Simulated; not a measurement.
**Nudged elastic band run: BrH7W**

Input:

```yaml
crystal:
  periodic: [false, false, false]
  atoms:
    - { symbol: W, position_ang: [-0.613344, -0.625507, 0.208656] }
    - { symbol: H, position_ang: [0.055081, 0.061696, 1.652287] }
    - { symbol: H, position_ang: [0.968307, -0.254778, -0.095943] }
    - { symbol: H, position_ang: [-0.256272, 0.957297, -0.106288] }
    - { symbol: H, position_ang: [-1.975108, 0.110207, -0.555544] }
    - { symbol: H, position_ang: [0.142627, -1.985907, -0.538064] }
    - { symbol: H, position_ang: [-0.196894, -0.217675, -1.335447] }
    - { symbol: Br, position_ang: [2.673094, 2.789636, 2.375954] }
    - { symbol: H, position_ang: [1.78501, 1.855231, 1.77839] }
basis:
  gaussian: { orbitals: def2-mTZVP }
hamiltonian:
  xc: hf
neb:
  order_check: false
  images: 9
  f_tol: 0.05
  max_iterations: 60
  final_atoms:
    - { symbol: W, position_ang: [0.15215045, 0.15788382, -0.41581742] }
    - { symbol: H, position_ang: [0.80405523, 0.84463466, 4.05989403] }
    - { symbol: H, position_ang: [0.80876952, -1.13159533, 0.49186432] }
    - { symbol: H, position_ang: [-1.16030302, 0.78298042, 0.48119636] }
    - { symbol: H, position_ang: [-1.32775255, -0.0277103, -1.18035068] }
    - { symbol: H, position_ang: [0.01486171, -1.33219903, -1.17071354] }
    - { symbol: H, position_ang: [0.1597262, 0.15484064, -2.08044605] }
    - { symbol: Br, position_ang: [1.85701253, 1.9114505, -0.57942811] }
    - { symbol: H, position_ang: [1.27398092, 1.32991461, 3.7778021] }
  initial_path:
    images:
      - { positions_ang: [[-0.613344, -0.625507, 0.208656], [0.055081, 0.061696, 1.652287], [0.968307, -0.254778, -0.095943], [-0.256272, 0.957297, -0.106288], [-1.975108, 0.110207, -0.555544], [0.142627, -1.985907, -0.538064], [-0.196894, -0.217675, -1.335447], [2.673094, 2.789636, 2.375954], [1.78501, 1.855231, 1.77839]] }
      - { positions_ang: [[-0.49098644, -0.50132728, 0.1679078], [0.04599797, 0.05304446, 1.73678085], [1.11832886, -0.20421536, -0.07764232], [-0.20587836, 1.10889419, -0.08787446], [-1.92439215, 0.0867152, -0.44158128], [0.11433987, -1.93362555, -0.42564115], [-0.15969137, -0.17889166, -1.41134823], [2.51573146, 2.62631727, 2.07630898], [1.56905116, 1.63328874, 1.8470908]] }
      - { positions_ang: [[-0.36862889, -0.37714756, 0.1271596], [0.03691493, 0.04439292, 1.82127471], [1.26835072, -0.15365272, -0.05934165], [-0.15548471, 1.26049138, -0.06946091], [-1.8736763, 0.06322339, -0.32761856], [0.08605274, -1.88134411, -0.31321829], [-0.12248873, -0.14010833, -1.48724945], [2.35836892, 2.46299855, 1.77666396], [1.35309232, 1.41134648, 1.91579161]] }
      - { positions_ang: [[-0.24627133, -0.25296785, 0.08641139], [0.0278319, 0.03574137, 1.90576856], [1.41837258, -0.10309008, -0.04104097], [-0.10509107, 1.41208857, -0.05104737], [-1.82296045, 0.03973159, -0.21365584], [0.0577656, -1.82906266, -0.20079544], [-0.0852861, -0.10132499, -1.56315068], [2.20100638, 2.29967982, 1.47701894], [1.13713348, 1.18940423, 1.98449241]] }
      - { positions_ang: [[-0.12391378, -0.12878813, 0.04566319], [0.01874887, 0.02708983, 1.99026241], [1.56839445, -0.05252744, -0.0227403], [-0.05469743, 1.56368576, -0.03263383], [-1.7722446, 0.01623978, -0.09969312], [0.02947847, -1.77678122, -0.08837259], [-0.04808346, -0.06254166, -1.6390519], [2.04364385, 2.13636109, 1.17737392], [0.92117464, 0.96746197, 2.05319322]] }
      - { positions_ang: [[-0.00155622, -0.00460841, 0.00491499], [0.00966584, 0.01843829, 2.07475627], [1.71841631, -0.0019648, -0.00443962], [-0.00430378, 1.71528295, -0.01422029], [-1.72152875, -0.00725202, 0.0142696], [0.00119134, -1.72449977, 0.02405026], [-0.01088083, -0.02375832, -1.71495313], [1.88628131, 1.97304237, 0.8777289], [0.7052158, 0.74551971, 2.12189402]] }
      - { positions_ang: [[0.02918511, 0.02789004, -0.07923149], [0.16854371, 0.18367756, 2.47178382], [1.53648695, -0.2278909, 0.09482117], [-0.23550363, 1.52882244, 0.08486304], [-1.64277351, -0.01134368, -0.22465446], [0.00392541, -1.64603962, -0.2149025], [0.02324058, 0.01196147, -1.78805171], [1.88042755, 1.96072399, 0.5862975], [0.81896882, 0.86239869, 2.45307564]] }
      - { positions_ang: [[0.05992644, 0.06038848, -0.16337797], [0.32742159, 0.34891684, 2.86881137], [1.35455759, -0.45381701, 0.19408196], [-0.46670348, 1.34236194, 0.18394637], [-1.56401827, -0.01543533, -0.46357851], [0.00665949, -1.56757948, -0.45385526], [0.05736198, 0.04768126, -1.8611503], [1.8745738, 1.94840562, 0.29486609], [0.93272185, 0.97927767, 2.78425725]] }
      - { positions_ang: [[0.09066778, 0.09288693, -0.24752445], [0.48629947, 0.51415611, 3.26583892], [1.17262824, -0.67974311, 0.29334274], [-0.69790332, 1.15590143, 0.2830297], [-1.48526303, -0.01952699, -0.70250257], [0.00939356, -1.48911933, -0.69280802], [0.09148339, 0.08340106, -1.93424888], [1.86872004, 1.93608725, 0.00343469], [1.04647487, 1.09615665, 3.11543887]] }
      - { positions_ang: [[0.12140911, 0.12538538, -0.33167094], [0.64517735, 0.67939539, 3.66286647], [0.99069888, -0.90566922, 0.39260353], [-0.92910317, 0.96944092, 0.38211303], [-1.40650779, -0.02361864, -0.94142663], [0.01212764, -1.41065918, -0.93176078], [0.1256048, 0.11912085, -2.00734747], [1.86286628, 1.92376887, -0.28799671], [1.1602279, 1.21303563, 3.44662048]] }
      - { positions_ang: [[0.15215045, 0.15788382, -0.41581742], [0.80405523, 0.84463466, 4.05989403], [0.80876952, -1.13159533, 0.49186432], [-1.16030302, 0.78298042, 0.48119636], [-1.32775255, -0.0277103, -1.18035068], [0.01486171, -1.33219903, -1.17071354], [0.1597262, 0.15484064, -2.08044605], [1.85701253, 1.9114505, -0.57942811], [1.27398092, 1.32991461, 3.7778021]] }
```

Command:

```bash
$ dft run input.yaml --threads 1 --pin off --max-ram 2048MiB --backend cpu --events-out ev --progress --plain --runs-dir out
```

Output, in part (warnings, iteration lines):

```
NEB end point (image 0): max|allowed force component| = 1.688e-2 eV/Å (the criterion of neb.relax_end_points is 1.000e-2)
NEB end point (image 10): max|allowed force component| = 8.528e-3 eV/Å (the criterion of neb.relax_end_points is 1.000e-2)
NEB iter   1: max|band force component| = 8.193e0 eV/Å  barrier→ = 5.9212 eV  barrier← = 8.0053 eV  Δτ_max = 0.2000 Å  (1084 SCF iters)
NEB iter   2: max|band force component| = 4.886e0 eV/Å  barrier→ = 4.2262 eV  barrier← = 6.3103 eV  Δτ_max = 0.2000 Å  (453 SCF iters)
NEB iter   3: max|band force component| = 3.474e0 eV/Å  barrier→ = 2.6617 eV  barrier← = 4.7457 eV  Δτ_max = 0.2000 Å  (406 SCF iters)
NEB iter   4: max|band force component| = 3.225e0 eV/Å  barrier→ = 1.5088 eV  barrier← = 3.5929 eV  Δτ_max = 0.1982 Å  (391 SCF iters)
NEB iter   5: max|band force component| = 2.002e0 eV/Å  barrier→ = 1.2963 eV  barrier← = 3.3804 eV  Δτ_max = 0.2000 Å  (387 SCF iters)
NEB iter   6: max|band force component| = 1.706e0 eV/Å  barrier→ = 1.2110 eV  barrier← = 3.2951 eV  Δτ_max = 0.2000 Å  (382 SCF iters)
NEB iter   7: max|band force component| = 3.322e0 eV/Å  barrier→ = 0.9667 eV  barrier← = 3.0508 eV  Δτ_max = 0.1015 Å  (381 SCF iters)
NEB iter   8: max|band force component| = 2.091e0 eV/Å  barrier→ = 0.7898 eV  barrier← = 2.8739 eV  Δτ_max = 0.0997 Å  (381 SCF iters)
NEB iter   9: max|band force component| = 1.074e0 eV/Å  barrier→ = 0.7671 eV  barrier← = 2.8511 eV  Δτ_max = 0.1001 Å  (379 SCF iters)
NEB iter  10: max|band force component| = 5.564e-1 eV/Å  barrier→ = 0.7217 eV  barrier← = 2.8058 eV  Δτ_max = 0.2000 Å  (374 SCF iters)
NEB iter  11: max|band force component| = 1.087e0 eV/Å  barrier→ = 0.5363 eV  barrier← = 2.6203 eV  Δτ_max = 0.1038 Å  (377 SCF iters)
NEB iter  12: max|band force component| = 1.214e0 eV/Å  barrier→ = 0.4593 eV  barrier← = 2.5434 eV  Δτ_max = 0.0505 Å  (371 SCF iters)
NEB iter  13: max|band force component| = 4.678e-1 eV/Å  barrier→ = 0.4449 eV  barrier← = 2.5290 eV  CI = image 1  Δτ_max = 0.1028 Å  (363 SCF iters)
NEB iter  14: max|band force component| = 1.099e0 eV/Å  barrier→ = 0.4641 eV  barrier← = 2.5482 eV  CI = image 1  Δτ_max = 0.0504 Å  (376 SCF iters)
NEB iter  15: max|band force component| = 4.793e-1 eV/Å  barrier→ = 0.4876 eV  barrier← = 2.5717 eV  CI = image 1  Δτ_max = 0.1020 Å  (363 SCF iters)
NEB iter  16: max|band force component| = 4.502e-1 eV/Å  barrier→ = 0.5172 eV  barrier← = 2.6013 eV  CI = image 1  Δτ_max = 0.2000 Å  (365 SCF iters)
NEB iter  17: max|band force component| = 6.956e-1 eV/Å  barrier→ = 0.5605 eV  barrier← = 2.6446 eV  CI = image 1  Δτ_max = 0.1037 Å  (371 SCF iters)
NEB iter  18: max|band force component| = 8.012e-1 eV/Å  barrier→ = 0.5760 eV  barrier← = 2.6601 eV  CI = image 1  Δτ_max = 0.0502 Å  (359 SCF iters)
NEB iter  19: max|band force component| = 8.831e-1 eV/Å  barrier→ = 0.5786 eV  barrier← = 2.6627 eV  CI = image 1  Δτ_max = 0.0499 Å  (360 SCF iters)
NEB iter  20: max|band force component| = 8.899e-1 eV/Å  barrier→ = 0.5784 eV  barrier← = 2.6625 eV  CI = image 1  Δτ_max = 0.0997 Å  (362 SCF iters)
NEB iter  21: max|band force component| = 7.955e-1 eV/Å  barrier→ = 0.5826 eV  barrier← = 2.6667 eV  CI = image 1  Δτ_max = 0.1996 Å  (369 SCF iters)
NEB iter  22: max|band force component| = 2.310e0 eV/Å  barrier→ = 0.5879 eV  barrier← = 2.6720 eV  CI = image 1  Δτ_max = 0.1014 Å  (381 SCF iters)
NEB iter  23: max|band force component| = 1.174e0 eV/Å  barrier→ = 0.5944 eV  barrier← = 2.6785 eV  CI = image 1  Δτ_max = 0.2000 Å  (368 SCF iters)
NEB iter  24: max|band force component| = 1.164e0 eV/Å  barrier→ = 0.6004 eV  barrier← = 2.6845 eV  CI = image 1  Δτ_max = 0.1033 Å  (377 SCF iters)
NEB iter  25: max|band force component| = 8.254e-1 eV/Å  barrier→ = 0.6025 eV  barrier← = 2.6866 eV  CI = image 1  Δτ_max = 0.1020 Å  (367 SCF iters)
NEB iter  26: max|band force component| = 9.996e-1 eV/Å  barrier→ = 0.6014 eV  barrier← = 2.6855 eV  CI = image 1  Δτ_max = 0.2000 Å  (369 SCF iters)
NEB iter  27: max|band force component| = 1.164e0 eV/Å  barrier→ = 0.5987 eV  barrier← = 2.6828 eV  CI = image 1  Δτ_max = 0.2000 Å  (379 SCF iters)
NEB iter  28: max|band force component| = 1.404e0 eV/Å  barrier→ = 0.8550 eV  barrier← = 2.9391 eV  CI = image 3  Δτ_max = 0.2000 Å  (381 SCF iters)
NEB iter  29: max|band force component| = 1.929e0 eV/Å  barrier→ = 0.5608 eV  barrier← = 2.6449 eV  CI = image 1  Δτ_max = 0.2000 Å  (370 SCF iters)
NEB iter  30: max|band force component| = 2.031e0 eV/Å  barrier→ = 0.5776 eV  barrier← = 2.6617 eV  CI = image 1  Δτ_max = 0.2000 Å  (368 SCF iters)
NEB iter  31: max|band force component| = 1.817e0 eV/Å  barrier→ = 0.5820 eV  barrier← = 2.6660 eV  CI = image 1  Δτ_max = 0.1011 Å  (364 SCF iters)
NEB iter  32: max|band force component| = 1.026e0 eV/Å  barrier→ = 0.5798 eV  barrier← = 2.6639 eV  CI = image 1  Δτ_max = 0.2000 Å  (362 SCF iters)
NEB iter  33: max|band force component| = 6.935e-1 eV/Å  barrier→ = 0.5726 eV  barrier← = 2.6566 eV  CI = image 1  Δτ_max = 0.1918 Å  (358 SCF iters)
NEB iter  34: max|band force component| = 6.142e-1 eV/Å  barrier→ = 0.5582 eV  barrier← = 2.6423 eV  CI = image 1  Δτ_max = 0.2000 Å  (360 SCF iters)
NEB iter  35: max|band force component| = 1.180e0 eV/Å  barrier→ = 0.5294 eV  barrier← = 2.6135 eV  CI = image 1  Δτ_max = 0.1000 Å  (353 SCF iters)
NEB iter  36: max|band force component| = 6.643e-1 eV/Å  barrier→ = 0.5026 eV  barrier← = 2.5867 eV  CI = image 1  Δτ_max = 0.1962 Å  (354 SCF iters)
NEB iter  37: max|band force component| = 2.428e-1 eV/Å  barrier→ = 0.4157 eV  barrier← = 2.4998 eV  CI = image 1  Δτ_max = 0.2000 Å  (359 SCF iters)
NEB iter  38: max|band force component| = 4.135e-1 eV/Å  barrier→ = 0.4439 eV  barrier← = 2.5280 eV  CI = image 1  Δτ_max = 0.1012 Å  (361 SCF iters)
NEB iter  39: max|band force component| = 3.557e-1 eV/Å  barrier→ = 0.4573 eV  barrier← = 2.5414 eV  CI = image 1  Δτ_max = 0.1028 Å  (366 SCF iters)
NEB iter  40: max|band force component| = 3.252e-1 eV/Å  barrier→ = 0.4705 eV  barrier← = 2.5546 eV  CI = image 1  Δτ_max = 0.1038 Å  (366 SCF iters)
NEB iter  41: max|band force component| = 2.673e-1 eV/Å  barrier→ = 0.4745 eV  barrier← = 2.5585 eV  CI = image 1  Δτ_max = 0.1038 Å  (364 SCF iters)
NEB iter  42: max|band force component| = 3.105e-1 eV/Å  barrier→ = 0.4783 eV  barrier← = 2.5624 eV  CI = image 1  Δτ_max = 0.0508 Å  (366 SCF iters)
NEB iter  43: max|band force component| = 4.593e-1 eV/Å  barrier→ = 0.4745 eV  barrier← = 2.5585 eV  CI = image 1  Δτ_max = 0.0250 Å  (375 SCF iters)
NEB iter  44: max|band force component| = 4.882e-1 eV/Å  barrier→ = 0.4696 eV  barrier← = 2.5537 eV  CI = image 1  Δτ_max = 0.0500 Å  (355 SCF iters)
NEB iter  45: max|band force component| = 4.710e-1 eV/Å  barrier→ = 0.4684 eV  barrier← = 2.5524 eV  CI = image 1  Δτ_max = 0.1001 Å  (371 SCF iters)
NEB iter  46: max|band force component| = 5.153e-1 eV/Å  barrier→ = 0.3973 eV  barrier← = 2.4814 eV  CI = image 1  Δτ_max = 0.0504 Å  (374 SCF iters)
NEB iter  47: max|band force component| = 5.373e-1 eV/Å  barrier→ = 0.4286 eV  barrier← = 2.5126 eV  CI = image 1  Δτ_max = 0.0507 Å  (364 SCF iters)
NEB iter  48: max|band force component| = 5.717e-1 eV/Å  barrier→ = 0.4613 eV  barrier← = 2.5454 eV  CI = image 1  Δτ_max = 0.0506 Å  (366 SCF iters)
NEB iter  49: max|band force component| = 7.901e-1 eV/Å  barrier→ = 0.4829 eV  barrier← = 2.5670 eV  CI = image 1  Δτ_max = 0.1032 Å  (362 SCF iters)
NEB iter  50: max|band force component| = 8.734e-1 eV/Å  barrier→ = 0.4950 eV  barrier← = 2.5790 eV  CI = image 1  Δτ_max = 0.1020 Å  (364 SCF iters)
NEB iter  51: max|band force component| = 4.812e-1 eV/Å  barrier→ = 0.4942 eV  barrier← = 2.5783 eV  CI = image 1  Δτ_max = 0.2000 Å  (364 SCF iters)
NEB iter  52: max|band force component| = 7.033e-1 eV/Å  barrier→ = 0.4937 eV  barrier← = 2.5778 eV  CI = image 1  Δτ_max = 0.1002 Å  (368 SCF iters)
NEB iter  53: max|band force component| = 7.943e-1 eV/Å  barrier→ = 0.4934 eV  barrier← = 2.5774 eV  CI = image 1  Δτ_max = 0.0503 Å  (362 SCF iters)
NEB iter  54: max|band force component| = 8.143e-1 eV/Å  barrier→ = 0.4926 eV  barrier← = 2.5767 eV  CI = image 1  Δτ_max = 0.1010 Å  (360 SCF iters)
NEB iter  55: max|band force component| = 9.530e-1 eV/Å  barrier→ = 0.4924 eV  barrier← = 2.5764 eV  CI = image 1  Δτ_max = 0.1012 Å  (359 SCF iters)
NEB iter  56: max|band force component| = 9.952e-1 eV/Å  barrier→ = 0.4922 eV  barrier← = 2.5762 eV  CI = image 1  Δτ_max = 0.1020 Å  (361 SCF iters)
NEB iter  57: max|band force component| = 8.849e-1 eV/Å  barrier→ = 0.4920 eV  barrier← = 2.5761 eV  CI = image 1  Δτ_max = 0.1027 Å  (355 SCF iters)
NEB iter  58: max|band force component| = 6.289e-1 eV/Å  barrier→ = 0.4918 eV  barrier← = 2.5759 eV  CI = image 1  Δτ_max = 0.2000 Å  (354 SCF iters)
NEB iter  59: max|band force component| = 6.159e-1 eV/Å  barrier→ = 0.4917 eV  barrier← = 2.5758 eV  CI = image 1  Δτ_max = 0.2000 Å  (359 SCF iters)
NEB iter  60: max|band force component| = 6.921e-1 eV/Å  barrier→ = 0.4915 eV  barrier← = 2.5756 eV  CI = image 1  Δτ_max = 0.0992 Å  (358 SCF iters)
Error: NEB band did not converge after 60 iterations: max|band force component| = 6.92e-1 eV/Å (threshold 5.0e-2); raise `neb.max_iterations` in a new run, which can start from the last band evaluated (`neb.initial_path`, with `crystal.atoms` and `neb.final_atoms` set to its first and last images), …
```

The run ended unconverged. The band didn't meet its force threshold, so its energies are provisional: the largest band force was still 0.69 eV/Å, and over the last iterations the top stayed at 0.49 eV. Neighbouring images lie up to 2.3 Å apart, so the band is torn or far too coarse. Inner images lie below an end point, which means an intermediate or an end that isn't the lowest structure nearby. The orbitals stay closed-shell, which can raise the energy where a bond breaks towards radicals; this wasn't checked here.

Final band (atoms are numbered from 1 in the order of the input):

| image | path coordinate (Å) | energy (eV) | W1–H2 (Å) | Br8–H9 (Å) | W1–Br8 (Å) |
| --- | --- | --- | --- | --- | --- |
| 0 | 0.00 | 0.00 | 1.73 | 1.42 | 5.21 |
| 1 | 1.69 | 0.49 | 1.81 | 1.42 | 5.22 |
| 2 | 4.02 | -0.59 | 1.73 | 1.42 | 4.58 |
| 3 | 6.34 | -0.23 | 1.73 | 1.43 | 3.41 |
| 4 | 8.67 | -0.53 | 1.69 | 1.41 | 3.68 |
| 5 | 10.95 | -1.28 | 2.06 | 2.37 | 2.54 |
| 6 | 13.20 | -2.22 | 3.39 | 3.51 | 2.41 |
| 7 | 15.45 | -2.04 | 4.92 | 4.15 | 2.43 |
| 8 | 17.69 | -2.08 | 4.79 | 4.59 | 2.45 |
| 9 | 19.94 | -2.08 | 4.92 | 6.06 | 2.44 |
| 10 | 22.19 | -2.08 | 4.57 | 4.43 | 2.45 |

The run took 19 min on 1 thread of AMD EPYC 7R43 64-Core Processor (Zen 3) (shared host), peak memory 0.27 GiB.
